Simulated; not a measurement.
Reactions of C$_{2}$H$_{10}$N$_{2}$Si, SMILES `CC(N)[SiH2]N`.

Program: an electronic-structure code. Geometries: PBE0-D4/def2-TZVP. ΔE: electronic, gas phase. CCSD(T)/CBS adds triple-zeta CCSD(T) − MP2 to the extrapolated MP2 energy (def2 sets, frozen cores). This one scheme is used for every species. For Ge outer-core shells are correlated without core-valence functions, which leaves a few kJ/mol of doubt a bond. Scalar relativity is left out up to krypton. One conformer a species, not always the lowest.

**Question.** Order these by ΔE at CCSD(T)/CBS, lowest first. (An estimate is asked.)
A. `CC(N)[SiH2]N` + H₂S → `CC(N)S` + `N[SiH3]`
B. `CC(N)[SiH2]N` + NH₃ → `N[SiH2]N` + `CCN`
C. `CC(N)[SiH2]N` + `[CH3][Ge]([OH])([OH])[Cl]` → `C[O][Ge]([CH3])([OH])[Cl]` + `NC[SiH2]N`
D. `CC(N)[SiH2]N` + `N[SiH](O)O` → `N[SiH2]O[SiH](N)O` + `CCN`
E. `CC(N)[SiH2]N` + HCl → `CC(Cl)[SiH2]N` + NH₃
F. `CC(N)[SiH2]N` + `CCCF` → `N[SiH2]CCF` + `CC(C)N`

**Answer.** D (-141.0 kJ/mol), B (-72.0 kJ/mol), E (-27.0 kJ/mol), F (-17.9 kJ/mol), A (+35.0 kJ/mol), C (+58.7 kJ/mol).

Largest T1 diagnostic: 0.011, for `N[SiH2]O[SiH](N)O`.

Wall-clock times of runs on species here: PBE0-D4/def2-TZVP vibrational analysis (11 runs), 1.5 s to 3.2 min each. They ran on 2 to 4 threads of various AMD EPYC, Arm Neoverse and Intel Xeon processors (where recorded). Some shared hosts; development build.
